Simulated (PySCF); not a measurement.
Cl4V (SMILES [Cl][V]([Cl])([Cl])[Cl]), doublet, at a GFN2-xTB geometry (such geometries of metal compounds can be far from the true shape). Base run: PySCF with DF-HF/pcseg-1.

The PySCF input:
```python
from pyscf import gto, scf

mol = gto.M(
    atom='''
V     0.000000    0.000000    0.000000
Cl    1.686409   -0.390500   -1.074302
Cl    0.631816    0.306880    1.912386
Cl   -0.909466    1.550367   -0.959074
Cl   -1.408760   -1.466747    0.120989
''',
    basis='pcseg-1',
    charge=0,
    spin=1,
    verbose=4,
)

mf = scf.UHF(mol)
mf = mf.density_fit(auxbasis='def2-universal-jkfit')
mf.kernel()
mf.analyze()
```

Each row names what was changed in the base input (with any setting that the change needs).

```tsv
change	ΔE vs base (eV)	<S^2>	SCF cycles	outcome
base	0.00	0.773	14	converged
charge = -1; multiplicity = 1	-2.55	0.000	10	converged
charge = 1; multiplicity = 3; reference = restricted open-shell	12.39	2.000	22	converged
charge = 2; multiplicity = 2	27.03	2.760	23	converged
charge = 0; multiplicity = 4	1.74	3.799	11	converged
charge = 0; multiplicity = 6	-	-	50	not converged
reference = restricted open-shell	0.11	0.750	14	converged
charge = 1; multiplicity = 3	11.96	2.157	16	converged
charge = 1; multiplicity = 1	11.58	0.000	14	converged
```

Open shells are given as the SCF converged; they aren't shown to be the lowest states, and a large step between rows can be another state.

All states are at the same geometry, so the differences are vertical. Another spin state of an ion may lie lower. Anions depend strongly on diffuse functions, and one that lies above the neutral species isn't bound at this level. A row whose <S^2> is well above S(S+1) is a mixture of spin states.
